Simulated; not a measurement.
Reactions of H5NOSiZn, SMILES `O[SiH2][NH][ZnH]`.

Isolated molecules relaxed with PBE0-D4/def2-TZVP; ΔE leaves out vibrations. CBS: MP2 limit from def2 TZ/QZ plus the TZ coupled-cluster correction, frozen cores. This one scheme is used for every species. DFT in def2-TZVPP. Elements past krypton have def2 core potentials. For I outer-core shells are correlated without core-valence functions, which leaves a few kJ/mol of doubt a bond. Scalar relativity is left out up to krypton. One conformer a species, not always the lowest.

```tsv
reaction	ωB97M-V (kJ/mol)	CCSD(T)/CBS(def2) (kJ/mol)
`O[SiH2][NH][ZnH]` + `B[S][AlH2]` → `B[S][ZnH]` + `O[SiH2][NH][AlH2]`	-54	-52
`O[SiH2][NH][ZnH]` + `N=C=O` → `O=C=N[SiH2]O` + `[NH2][ZnH]`	-13	-14
`O[SiH2][NH][ZnH]` + `O[SiH2][SiH3]` → `O[SiH2]O[SiH2][SiH3]` + `[NH2][ZnH]`	-40	-41
`O[SiH2][NH][ZnH]` + `FBS` → `O[SiH2]SBF` + `[NH2][ZnH]`	26	26
`O[SiH2][NH][ZnH]` + `CC(O)=S` → `CC(=S)O[SiH2]O` + `[NH2][ZnH]`	17	15
`O[SiH2][NH][ZnH]` + HI → `O[SiH2]I` + `[NH2][ZnH]`	-1	-3
`O[SiH2][NH][ZnH]` + `C=C[SiH2]N` → `C=C[SiH2]N[SiH2]O` + `[NH2][ZnH]`	14	13
```

Largest T1 diagnostic: 0.018, for `N=C=O`.

Wall-clock times of runs on species here: PBE0-D4/def2-TZVP vibrational analysis (12 runs), 3.6 s to 5.3 min each. They ran on 2 threads of various AMD EPYC, Arm Neoverse and Intel Xeon processors (where recorded). Some shared hosts; development build.
